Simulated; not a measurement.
Reactions of C₂H₆ClInO (`CC[O][InH][Cl]`).

Gas-phase electronic energies from the program, PBE0-D4/def2-TZVP geometries. CCSD(T)/CBS is the MP2 limit (def2-TZVPP, def2-QZVPP) plus CCSD(T) − MP2 in def2-TZVPP, frozen cores. This one scheme is used for every species. Functionals use def2-TZVPP. B3LYP here is the variant with VWN-RPA as its local correlation; programs differ in this. def2 core potentials past Kr. For In, Se outer-core shells are correlated without core-valence functions, which leaves a few kJ/mol of doubt a bond. Scalar relativity is left out up to krypton. Each species was taken in one conformer, which may not be the lowest.

```tsv
reaction	r2SCAN-D4 (kJ/mol)	ωB97M-V (kJ/mol)	B3LYP-D4 (kJ/mol)	PBE-D4 (kJ/mol)	CCSD(T)/CBS(def2) (kJ/mol)
`CC[O][InH][Cl]` + `CCNC` → `CC[N](C)[InH][Cl]` + `CCO`	25	22	23	21	16
`CC[O][InH][Cl]` + `COC(=O)O` → `CCOC(=O)OC` + `[OH][InH][Cl]`	-14	-15	-12	-11	-13
`CC[O][InH][Cl]` + `OB(O)Cl` → `COB(O)Cl` + `C[O][InH][Cl]`	68	68	63	67	71
`CC[O][InH][Cl]` + CH₃OH → `C[O][InH][Cl]` + `CCO`	3	3	4	3	5
`CC[O][InH][Cl]` + `C[SeH]` → `C[Se][InH][Cl]` + `CCO`	-79	-79	-79	-81	-79
`CC[O][InH][Cl]` + H–F → `[F][InH][Cl]` + `CCO`	-32	-32	-30	-28	-20
`CC[O][InH][Cl]` + `CBCO` → `CBCOC` + `C[O][InH][Cl]`	48	48	44	48	52
`CC[O][InH][Cl]` + `OB(F)F` → `CCOB(F)F` + `[OH][InH][Cl]`	-5	-7	-5	-4	-4
```

Largest T1 diagnostic: 0.016, for `C[O][InH][Cl]`.

Wall-clock times of runs on species here (2 to 15 atoms): PBE-D4/def2-TZVPP single point (19 runs), 0.2 to 14 s each on 2 to 4 threads, plus one NVIDIA H100 GPU for 2 of the runs; PBE0-D4/def2-TZVP vibrational analysis (15 runs), 1.2 s to 4.2 min each on 2 to 4 threads. They ran on various AMD EPYC, Arm Neoverse and Intel Xeon processors (where recorded). Some hosts and some GPUs were shared, and the program was a development build.
